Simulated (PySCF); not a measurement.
Dipole moment (D) of eight halogen compounds: PBE beside ωB97X, computed with PySCF for isolated molecules in the bases named; differences from unrounded values. The eight are the first of their class met in an unordered collection, after screening for sound electronic states; none was chosen by its value, except that the dipole had to exceed 0.05 D. Each molecule has one DFT geometry for both levels.

| molecule | basis | ωB97X |
|---|---|---|
| C₄H₅Cl, SMILES C=CC(=C)Cl | def2-TZVP | 1.53 |
| C₄H₃Cl₂F, SMILES F[C@H](C=C=CCl)Cl | def2-TZVP | 1.54 |
| C4H6ClF, SMILES C=CC[C@H](F)Cl | def2-TZVP | 2.12 |
| (3Z)-4-fluoropenta-1,3-diene (C5H7F), SMILES C(/F)(C)=C/C=C | def2-TZVP | 1.56 |
| C4H6ClF, SMILES C1[C@@](F)(C)[C@@H]1Cl | def2-TZVP | 3.02 |
| C5H5F, SMILES C=C=CC(=C)F | def2-TZVP | 1.38 |
| 1-chloro-1,3-difluorobuta-1,2-diene (C₄H₃ClF₂), SMILES CC(F)=C=C(F)Cl | def2-TZVP | 2.35 |
| C₂H₂ClF₃, SMILES FC(F)[C@H](F)Cl | def2-TZVP | 2.35 |

Question: Estimate the PBE values and say how PBE differs from ωB97X over the set. (Estimate from the structure and the level; the computed values follow.)

Answer: 
```
molecule                                                                PBE  difference
---------------------------------------------------------------------  ----  ----------
C₄H₅Cl, SMILES C=CC(=C)Cl                                              1.40       -0.13
C₄H₃Cl₂F, SMILES F[C@H](C=C=CCl)Cl                                     1.36       -0.18
C4H6ClF, SMILES C=CC[C@H](F)Cl                                         1.97       -0.15
(3Z)-4-fluoropenta-1,3-diene (C5H7F), SMILES C(/F)(C)=C/C=C            1.50       -0.06
C4H6ClF, SMILES C1[C@@](F)(C)[C@@H]1Cl                                 2.81       -0.21
C5H5F, SMILES C=C=CC(=C)F                                              1.25       -0.13
1-chloro-1,3-difluorobuta-1,2-diene (C₄H₃ClF₂), SMILES CC(F)=C=C(F)Cl  2.18       -0.17
C₂H₂ClF₃, SMILES FC(F)[C@H](F)Cl                                       2.08       -0.27
```
PBE lies below ωB97X in 8 and above it in 0 of the eight; the mean signed difference is -0.16 and the largest -0.27 D.
